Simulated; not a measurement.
BClH$_{5}$NSi$_{2}$, SMILES `BN1[SiH2][SiH]1Cl`. Total charge 0; spin multiplicity 1.

| atom | x (Å) | y (Å) | z (Å) |
| --- | --- | --- | --- |
| B1 | 1.186 | 1.289 | -0.040 |
| N2 | 0.211 | 0.275 | 0.005 |
| Si3 | -1.449 | -0.044 | -0.537 |
| Si4 | -0.072 | -1.317 | 0.662 |
| Cl5 | 1.045 | -2.833 | -0.137 |
| H6 | 2.254 | 1.107 | 0.475 |
| H7 | 0.935 | 2.327 | -0.588 |
| H8 | -1.614 | -0.210 | -2.001 |
| H9 | -2.492 | 0.846 | 0.028 |
| H10 | -0.003 | -1.439 | 2.133 |

Problem. List the harmonic frequencies (cm⁻¹, unscaled) at PBE0-D4/def2-TZVP. (An estimate is asked.)

Solution. Computed: 91, 141, 189, 256, 332, 410, 486, 529, 568, 647, 684, 710, 774, 805, 949, 995, 1027, 1218, 1386, 2227, 2246, 2252, 2550, 2633.

Problem. Is this a minimum?

Solution. Yes, all 24 modes are real.

Problem. Give the ideal-gas thermochemistry at 298.15 K and 1 bar (rigid rotor, harmonic oscillator; point group C1, symmetry number 1).

Solution. Zero-point energy 144.2 kJ/mol; H(298) − E = 165.7 kJ/mol; entropy 353.2 J/(mol·K), of which translation 168.7, rotation 117.0, vibration 67.4; G(298) − E = 60.4 kJ/mol. Modes under 100 cm⁻¹ are hindered rotations or soft bends, so the harmonic entropy is rough.

Problem. Rotational constants (cm⁻¹)?

Solution. 0.1373, 0.05459, 0.04459.

Wall-clock times of runs on this molecule (10 atoms): PBE0-D4/def2-TZVP relaxation, 28 s; PBE0-D4/def2-TZVP vibrational analysis, 2.4 min. They ran on 4 threads of Arm Neoverse V1. The hosts were shared, so the times are rough. The program was a development build.
